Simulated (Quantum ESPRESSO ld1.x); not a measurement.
The run below uses ld1.x (Quantum ESPRESSO 7.5).

```
 &input
    zed=95.0,
    iswitch=1,
    rel=2,
    dft='PZ',
    config='[Hg] 6p2 7s0 5f0',
    rel_dist='energy',
    verbosity='high',
    lsmall=.true.,
    prefix='ld1',
    max_out_wfc=37,
    file_charge='ld1.rho',
 /
```

Command: `OMP_NUM_THREADS=1 ld1.x < ld1.in > ld1.out`

It prints, in part:

```
     Program LD1 v.7.5 starts

     --------------------------- All-electron run ----------------------------

     dirac relativistic calculation

     atomic number is 95.00
     dft =PZ   lsd =0 sic =0 latt =0  beta=0.20 tr2=1.0E-14
     Exchange-correlation= PZ
                           (   1   1   0   0   0   0   0)
     mesh =2145 r(mesh) =  99.29777 a.u. xmin = -8.00 dx = 0.00800
     1 Ry =  13.60569312 eV, c = 137.03599908

     n l j   nl                  e(Ry)          e(Ha)          e(eV)
     Spin orbit split results
     1 0 0.5 1S 1( 2.00)   -9222.274289897   -4611.137144949-125475.4338844
     2 0 0.5 2S 1( 2.00)   -1757.378252880    -878.689126440 -23910.3492097
     2 1 0.5 2P 1( 2.00)   -1696.718148568    -848.359074284 -23085.0264456
     2 1 1.5 2P 1( 4.00)   -1366.416312204    -683.208156102 -18591.0410221
     3 0 0.5 3S 1( 2.00)    -460.884536671    -230.442268335  -6270.6535711
     3 1 0.5 3P 1( 2.00)    -433.362540126    -216.681270063  -5896.1977320
     3 1 1.5 3P 1( 4.00)    -356.604795689    -178.302397845  -4851.8554163
     4 0 0.5 4S 1( 2.00)    -132.006551319     -66.003275659  -1796.0406275
     4 1 0.5 4P 1( 2.00)    -119.514845244     -59.757422622  -1626.0823080
     4 1 1.5 4P 1( 4.00)     -99.111833748     -49.555916874  -1348.4851948
     3 2 1.5 3D 1( 4.00)    -313.643413886    -156.821706943  -4267.3360394
     3 2 2.5 3D 1( 6.00)    -298.363886465    -149.181943233  -4059.4474782
     5 0 0.5 5S 1( 2.00)     -42.378470715     -21.189235357   -576.5884676
     5 1 0.5 5P 1( 2.00)     -37.352664581     -18.676332291   -508.2088916
     5 1 1.5 5P 1( 4.00)     -32.127549052     -16.063774526   -437.1175732
     4 2 1.5 4D 1( 4.00)     -79.414582786     -39.707291393  -1080.4904429
     4 2 2.5 4D 1( 6.00)     -75.701122081     -37.850561041  -1029.9662361
     6 0 0.5 6S 1( 2.00)     -17.942605490      -8.971302745   -244.1215841
     5 2 1.5 5D 1( 4.00)     -24.667256643     -12.333628321   -335.6151241
     5 2 2.5 5D 1( 6.00)     -23.841079080     -11.920539540   -324.3744057
     4 3 2.5 4F 1( 6.00)     -49.777514430     -24.888757215   -677.2575858
     4 3 3.5 4F 1( 8.00)     -48.779233710     -24.389616855   -663.6752846
     6 1 0.5 6P 1( 2.00)     -16.068842165      -8.034421082   -218.6277353
     6 1 1.5 6P 1( 0.00)     -14.589499576      -7.294749788   -198.5002540
     7 0 0.5 7S 1( 0.00)      -9.942799858      -4.971399929   -135.2786837
     5 3 2.5 5F 1( 0.00)     -15.336365606      -7.668182803   -208.6618841
     5 3 3.5 5F 1( 0.00)     -15.180359833      -7.590179917   -206.5393174
     Averaged results
     1 0     1S 1( 2.00)   -9222.274289897   -4611.137144949-125475.4338844
     2 0     2S 1( 2.00)   -1757.378252880    -878.689126440 -23910.3492097
     2 1     2P 1( 6.00)   -1476.516924325    -738.258462163 -20089.0361633
     3 0     3S 1( 2.00)    -460.884536671    -230.442268335  -6270.6535711
     3 1     3P 1( 6.00)    -382.190710501    -191.095355251  -5199.9695215
     4 0     4S 1( 2.00)    -132.006551319     -66.003275659  -1796.0406275
     4 1     4P 1( 6.00)    -105.912837580     -52.956418790  -1441.0175659
     3 2     3D 1(10.00)    -304.475697434    -152.237848717  -4142.6029027
     5 0     5S 1( 2.00)     -42.378470715     -21.189235357   -576.5884676
     5 1     5P 1( 6.00)     -33.869254228     -16.934627114   -460.8146793
     4 2     4D 1(10.00)     -77.186506363     -38.593253182  -1050.1759188
     6 0     6S 1( 2.00)     -17.942605490      -8.971302745   -244.1215841
     5 2     5D 1(10.00)     -24.171550105     -12.085775053   -328.8706930
     4 3     4F 1(14.00)     -49.207068305     -24.603534152   -669.4962708
     6 1     6P 1( 2.00)     -15.082613772      -7.541306886   -205.2094145
     7 0     7S 1( 0.00)      -9.942799858      -4.971399929   -135.2786837
     5 3     5F 1( 0.00)     -15.247219450      -7.623609725   -207.4489888

     final scf error:  7.5E-15 reached in  28 iterations

     Etot =  -60924.259141 Ry,  -30462.129571 Ha, -828916.773623 eV

     Ekin =   76216.858374 Ry,   38108.429187 Ha, 1036983.185838 eV
     Encl = -157378.997394 Ry,  -78689.498697 Ha,-2141250.342545 eV
     Eh   =   21206.361952 Ry,   10603.180976 Ha,  288527.252979 eV
     Exc  =    -968.482074 Ry,    -484.241037 Ha,  -13176.869895 eV
```

Run on one thread of a shared host, so times are rough (Intel(R) Xeon(R) Processor @ 2.60GHz): 0.77 s of CPU time, 0.8 s wall, 28 iterations on 2145 mesh points.
